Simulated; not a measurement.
Polarisability of the bohrium ion Bh2+, [Rn] 5f14 6d4 7s1, at imaginary frequency. Method: scalar-relativistic Kohn-Sham, LB94 model potential, spin-polarised, spherical densities, finite nucleus; open shells are filled with parallel spins first (spin-orbit coupling, left out, can overturn this in heavy ions); Fermi nuclear charge, rms radius 5.97 fm (estimated from 0.836 A^(1/3) + 0.57 fm); computed with a radial shooting solver on a logarithmic mesh with Libxc functionals. Response by self-consistent Sternheimer equations with the Hartree and adiabatic LDA kernel, the relativistic mass of each level held fixed and spin-orbit coupling left out.

| w (hartree) | alpha1(iw) (bohr^3) |
|---|---|
| 0.00266 | 18.42 |
| 0.0143 | 18.41 |
| 0.0360 | 18.32 |
| 0.0697 | 18.03 |
| 0.118 | 17.35 |
| 0.186 | 16.06 |
| 0.280 | 14.03 |
| 0.413 | 11.46 |
| 0.605 | 8.746 |
| 0.892 | 6.257 |
| 1.35 | 4.168 |
| 2.12 | 2.526 |
| 3.59 | 1.327 |
| 6.94 | 0.5392 |
| 17.5 | 0.1252 |

Static values: alpha1 = 18.42 bohr^3 (2.730 angstrom^3; uncoupled 31.06). C6 = 156.8, triple-dipole C9 = 1937 atomic units. One-pole (London) frequency 4 C6 / (3 alpha1^2) = 0.616 hartree, against 1.045 for minus the highest occupied eigenvalue.

The calculation behind this took 2.6 s (wall time) on one thread (processor not recorded).
